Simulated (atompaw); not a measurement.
# PBE PAW (atompaw) dataset for silver, scalar-relativistic all-electron reference.

The input file (atompaw 4.2.0.5):

```
Ag 47
GGA-PBE scalarrelativistic loggrid 1500 logderivrange -3 5 201
5 5 4 0 0 0
5 0 1
5 1 0
0 0 0
c
c
c
c
v
c
c
c
v
c
v
3
3.00 2.20 2.00 1.60
y
4.75
n
y
2.25
n
y
0.05
n
y
0.05
n
bloechl sinc
4 0 ultrasoft
PWSCFOUT
UPFDX 0.0125d0 UPFXMIN -7.d0 UPFZMESH 47.d0
END
```

Command:

```bash
atompaw < Ag.input > Ag.log
```

Resulting log (summary file):

```
Completed calculations for Ag (AE)

 Exchange-correlation type: GGA, Perdew-Burke-Ernzerhof

 Radial integration grid is logarithmic
 r0 =   1.8425370E-04 h =   8.6599239E-03   n =      1500 rmax =   8.0000000E+01

 Scalar relativistic calculation

 AEatom converged in  31 iterations
   nz     =  47.00
   delta  =       1.923919166737E-15

 All Electron Orbital energies:
  n  l      occupancy      energy
  1  0      2.0000000E+00 -1.8617536E+03
  2  0      2.0000000E+00 -2.7411531E+02
  3  0      2.0000000E+00 -5.0252301E+01
  4  0      2.0000000E+00 -6.9861777E+00
  5  0      1.0000000E+00 -3.2376010E-01
  2  1      6.0000000E+00 -2.4586873E+02
  3  1      6.0000000E+00 -4.0974988E+01
  4  1      6.0000000E+00 -4.3046156E+00
  5  1      0.0000000E+00 -5.4127496E-02
  3  2      1.0000000E+01 -2.6347600E+01
  4  2      1.0000000E+01 -5.4708985E-01

 Total energy
   Total                    :   -10632.06975546532522

 ---
 Completed calculations for Ag (SC)

 Exchange-correlation type: GGA, Perdew-Burke-Ernzerhof

 Radial integration grid is logarithmic
 r0 =   1.8425370E-04 h =   8.6599239E-03   n =      1500 rmax =   8.0000000E+01

 Scalar relativistic calculation

 SCatom converged in   4 iterations
   nz     =  47.00
   delta  =       2.316190236612E-15

 Valence Electron Orbital energies:
  n  l      occupancy      energy
   5  0      1.0000000E+00 -3.2376010E-01
   5  1      0.0000000E+00 -5.4127498E-02
   4  2      1.0000000E+01 -5.4708986E-01

 Total energy
   Total                    :   -10632.06975551360665
   Valence                  :     -355.15207177535717

 PAW parameters:
       lmax =            3
         rc =    3.0037348071177075
        irc =         1121
   rc_shape =    2.2182917030431826
    rc_vloc =    2.0167149645268041
    rc_core =    1.6100880071785260
   Vloc: Non norm-conserving form with l= 4;e=   0.0000E+00
   Projector type: Bloechl + Gram-Schmidt ortho.
   Sinc^2 compensation charge shape zeroed at   2.2183E+00

 Number of basis functions     7
 No.   n  nodes  l      Energy         Cp coeff         Occ
  1    5    4    0   -0.3237601E+00 -0.6784909E+01  0.1000000E+01
  2  999    5    0    0.4750000E+01 -0.1255860E+02  0.0000000E+00
  3    5    3    1   -0.5412750E-01 -0.5659790E+01  0.0000000E+00
  4  999    4    1    0.2250000E+01 -0.7957936E+01  0.0000000E+00
  5    4    1    2   -0.5470899E+00  0.4136839E+01  0.1000000E+02
  6  999    2    2    0.5000000E-01  0.5563870E+01  0.0000000E+00
  7  999    0    3    0.5000000E-01  0.3388382E+00  0.0000000E+00

 Eigenvalues of overlap operator (in the basis of projectors):
    1        2.75535116E-02
    2        1.00759369E-01
    3        7.57973973E-01
    4        8.51948030E-01
    5        6.36820045E+00
    6        7.82395301E+00
    7        1.10324309E+01

 Orbital leakage outside PAW augmentation regions
   orb  is_core?  %out_of_sphere
   1 0    T           0.00
   2 0    T           0.00
   3 0    T           0.00
   4 0    T           0.00
   5 0    F          48.22
   2 1    T           0.00
   3 1    T           0.00
   4 1    T           0.03
   5 1    F          84.53
   3 2    T           0.00
   4 2    F           3.34

 Summary of PAW energies
   Total valence energy     :   -355.15207217834876
   Smooth energy            :     11.69077625219839
   One center               :   -366.84284843054718
   Smooth kinetic           :     19.70577589556509
   Vloc energy              :     -2.12943259633099
   Smooth exch-corr         :    -10.83937530950015
   One-center xc            :   -287.32666919950952
```

The run took about 3.3 s on one core of a shared server CPU.
